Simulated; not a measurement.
Reactions of `C=C(N)OC`.

Isolated molecules relaxed with PBE0-D4/def2-TZVP; ΔE leaves out vibrations. CBS: MP2 limit from def2 TZ/QZ plus the TZ coupled-cluster correction, frozen cores. This one scheme is used for every species. DFT in def2-TZVPP. B3LYP here is the variant with VWN-RPA as its local correlation; programs differ in this. For Br, Ge, Ti outer-core shells are correlated without core-valence functions, which leaves a few kJ/mol of doubt a bond. Scalar relativity is left out up to krypton. One conformer a species, not always the lowest.

| reaction | B3LYP-D4 (kcal/mol) | MP2/CBS(def2) (kcal/mol) | CCSD(T)/CBS(def2) (kcal/mol) |
| --- | --- | --- | --- |
| `C=C(N)OC` → `CC(N)C=O` | -7.7 | -10.2 | -10.2 |
| `C=C(N)OC` + H₂S → `C=C(S)OC` + NH₃ | 3.0 | 0.8 | 1.8 |
| `C=C(N)OC` → `CN(C)C=O` | -19.5 | -18.9 | -18.0 |
| `C=C(N)OC` + HBr → `C=C(Br)OC` + NH₃ | 6.9 | 5.0 | 6.0 |
| `C=C(N)OC` → `CNC(C)=O` | -28.8 | -28.8 | -28.0 |
| `C=C(N)OC` + `[OH][Ti]([SH])([Cl])[Cl]` → `C[S][Ti]([OH])([Cl])[Cl]` + `C=C(N)O` | -7.7 | -10.3 | -8.7 |
| `C=C(N)OC` → `C=C(O)NC` | -3.9 | -5.0 | -4.3 |
| `C=C(N)OC` → `NCC1CO1` | 17.3 | 12.7 | 13.6 |
| `C=C(N)OC` + `[OH][GeH3]` → `C=C(N)[O][GeH3]` + CH₃OH | 2.5 | 3.4 | 2.8 |
| `C=C(N)OC` → `C/C=C(\N)O` | -8.0 | -9.9 | -9.3 |

Largest T1 diagnostic: 0.026, for `[OH][Ti]([SH])([Cl])[Cl]`, so its coupled-cluster energy is less sure.

Wall times of runs on species here: CCSD(T)/def2-TZVPP single point (18 runs), 0.3 s to 7.1 min each. They ran on 2 to 4 threads of various AMD EPYC, Arm Neoverse and Intel Xeon processors (where recorded), plus one NVIDIA H100 GPU for one of the runs. Some shared hosts and GPUs; development build.
